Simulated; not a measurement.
Task: Isoelectronic series with 2 electrons, each ion in its NIST ground configuration. Calculated with a radial shooting solver on a logarithmic mesh with Libxc functionals: Dirac Kohn-Sham, PBE, spin-unpolarised, spherical densities, point nucleus. Total energies (hartree) and mean radii <r> (bohr):

ion     configuration  E (hartree)    1s1/2
Zn28+            [He]   -891.76722  0.04988
Br33+            [He]  -1222.99415  0.04241
Zr38+            [He]  -1609.50425  0.03680
Rh43+            [He]  -2053.11001  0.03241
Sn48+            [He]  -2555.99035  0.02887
Cs53+            [He]   -3120.7514  0.02595
Tb63+            [He]   -4448.9748  0.02138
Yb68+            [He]   -5220.6283  0.01955
Re73+            [He]   -6070.8669  0.01794
Hg78+            [He]   -7006.2777  0.01650
At83+            [He]   -8034.9903  0.01520
Th88+            [He]   -9167.1918  0.01401
Am93+            [He]  -10415.8947  0.01292
Fm98+            [He]  -11798.1290  0.01190
Db103+           [He]  -13336.8852  0.01094

Estimate the row of Nd58+ ([He]).

Result: E (hartree) -3750.5056; 1s1/2 0.02349.

Timing: 16 timed runs behind this took 0.01 to 0.02 s of wall time each (median 0.02 s), on one thread (processor not recorded).
